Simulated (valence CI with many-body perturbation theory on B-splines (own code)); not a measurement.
Which ion has this spectrum?

A relativistic CI+MBPT calculation for an atom or ion with 39 electrons gives these levels (cm⁻¹):

```csv
J,Parity,E,g
3/2,even,0,0.76
5/2,even,888741,1.06
3/2,even,916075,1.15
9/2,even,941728,1.02
7/2,even,945398,1.03
1/2,even,945601,1.76
5/2,even,1072086,1.19
7/2,even,1821695,1.14
9/2,even,1850551,1.12
3/2,even,1872032,1.09
5/2,even,1888376,1.34
1/2,even,1888396,1.56
11/2,even,1898567,1.08
7/2,even,1941245,1.07
```

The energies are calculated, and their last digits are not significant.

**Question.** Which is it?
A. Hs69+
B. Db66+
C. No63+
D. Sg67+

**Answer.** B. Db66+, ground level (4d3/2^3) J=3/2.

Cost: the run behind this took 28 s on one thread of Intel Xeon at 2.3 GHz. The host was shared with other jobs.
